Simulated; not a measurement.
Reactions of C$_{3}$H$_{3}$F$_{3}$ (`FCC=C(F)F`).

Program: an electronic-structure code. Geometries: PBE0-D4/def2-TZVP. ΔE: electronic, gas phase. CBS: MP2 limit from def2 TZ/QZ plus the TZ coupled-cluster correction, frozen cores. This one scheme is used for every species. DFT in def2-TZVPP. Each species was taken in one conformer, which may not be the lowest.

| reaction | ωB97X-V (kJ/mol) |
| --- | --- |
| `FCC=C(F)F` + H₂O → `OC=C(F)F` + fluoromethane | 69 |
| `FCC=C(F)F` + HCl → `FC(F)=CCl` + fluoromethane | 53 |
| `FCC=C(F)F` + `CNBO` → `CNBOCF` + `C=C(F)F` | 19 |
| `FCC=C(F)F` + `NC[SiH3]` → `FCNC[SiH3]` + `C=C(F)F` | -14 |

Give the CCSD(T)/CBS values in the same order. (Estimate.)

The program gave: 79, 55, 23, -12 kJ/mol.

Largest T1 diagnostic: 0.012, for `OC=C(F)F`.

Wall times of runs on species here: PBE0-D4/def2-TZVP vibrational analysis (10 runs), 0.8 s to 6.8 min each. They ran on 2 to 4 threads of various AMD EPYC, Arm Neoverse and Intel Xeon processors (where recorded). Some shared hosts; development build.
